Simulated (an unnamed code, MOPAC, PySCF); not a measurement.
Constitutional and geometric isomers with formula C3H8Si. Gas-phase values, no solvent. One relaxed conformer stands for each flexible species; it need not be the lowest. Strings in code marks are SMILES.

Quantity: electronic energy of isomers of C3H8Si relative to `C/C=C/[SiH3]`, in kJ/mol. Semi-empirical values (MOPAC) are differences of heats of formation.

Level 1: B3LYP/cc-pVTZ // PBE0-D3(BJ)/def2-TZVP (unnamed code)
Level 2: PBE-D3(BJ)/def2-TZVP // PBE0-D3(BJ)/def2-TZVP (PySCF)
Level 3: frozen-core MP2/6-31G* // PBE0-D3(BJ)/def2-TZVP (PySCF)
Level 4: PM7 // PBE0-D3(BJ)/def2-TZVP (MOPAC)

| species | level 1 | level 2 | level 3 | level 4 |
|---|---|---|---|---|
| `C1C[SiH2]C1` | 5.82 | -17.33 | -16.48 | -19.23 |
| `C[C@@H]1C[SiH2]1` | 58.8 | 35.20 | 40.57 | -10.79 |
| `CC(C)=[SiH2]` | 89.1 | 70.9 | 73.1 | 27.91 |
| `C=C(C)[SiH3]` | 8.71 | 5.99 | 5.92 | 4.44 |
| `C=[Si](C)C` | 7.76 | -7.00 | 16.89 | -17.02 |
| `C/C=[SiH]/C` | 52.3 | 37.68 | 50.3 | 1.42 |
| `CCC=[SiH2]` (C–C–C–Si torsion 118°) | 93.2 | 79.3 | 79.9 | 54.5 |
| `[SiH3]C1CC1` | 42.6 | 25.73 | 20.39 | 56.3 |
